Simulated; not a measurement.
Two structures of CH₅AlBrF, closed shell, reached by relaxing down either side of one saddle point (PBE0-D4/def2-TZVP). Energies are electronic, without zero-point energy. Program: an electronic-structure code. Basis: def2-TZVPP and def2-QZVPP. Cores are frozen in the correlated methods. Filled d shells of the heavier atoms are correlated. The def2 sets are not built for correlating such inner shells, so the correlated values are less sure here. Extrapolation: Hartree–Fock as exp(−7.88 √X), correlation as X^−2.97. First:

```
9
angstrom
Al -0.4020 -0.0196 -0.7329
H -0.0378 -0.0788 -2.2715
C 0.2413 -1.2675 0.6104
F -1.7379 0.9168 -0.3537
H -0.2576 2.7539 0.1465
Br 1.0811 2.2935 -0.0392
H 1.3127 -1.4596 0.4983
H 0.0662 -0.9053 1.6266
H -0.2661 -2.2335 0.5155
```

Second:

```xyz
9
angstrom
Al -0.5417 0.5735 0.3030
H -0.0807 0.7140 -1.9958
C 0.3280 -1.1199 0.6127
F -2.0641 0.6493 -0.3269
H 0.5347 1.0584 -1.7292
Br 0.3117 2.5133 1.0768
H 1.4102 -1.0369 0.4861
H 0.1479 -1.4595 1.6371
H -0.0461 -1.8920 -0.0637
```

(1) Which bonds change from the first to the second?

(2) Give the saddle point's structure and its height above each. (Judge from chemistry; the value comes from the calculation.)

No T1 diagnostic of these runs exceeds 0.010.

## Answers

(1) CH₄AlF ([CH3][AlH][F]) + HBr → CH₃AlBrF ([CH3][Al]([F])[Br]) + H₂; bonds formed: H2–H5; dative contacts that become bonds: Al1–Br6; bonds broken: Al1–H2, H5–Br6.

(2) By the calculation: 5.68 kcal/mol above the first and 36.52 kcal/mol above the second (CCSD(T) at an estimated basis limit (MP2 extrapolated from triple and quadruple zeta, plus CCSD(T) − MP2 in triple zeta)).
```
atom    x (Å)    y (Å)    z (Å)
 Al1  -0.5931   0.1652  -0.4062
  H2   0.0142   0.7762  -1.7861
  C3   0.2986  -1.2454   0.5718
  F4  -2.2043   0.4820  -0.2173
  H5   0.4813   1.9273  -0.9266
 Br6   0.5785   2.5011   0.4550
  H7   1.3846  -1.1764   0.4720
  H8   0.0493  -1.2016   1.6352
  H9  -0.0092  -2.2283   0.2022
```

Labels in which every atom is bracketed show which atoms are joined, not bond orders.

For scale, one of the runs: CCSD(T)/def2-TZVPP, 222 basis functions, launched by `dft run in.yaml --threads 4 --pin off --events-out ev --progress --plain --max-ram 9574MiB`. Time: 2.1 min of wall clock on 4 CPU threads of an Arm Neoverse V2; the host was shared. Peak host memory: 3.5 GiB.
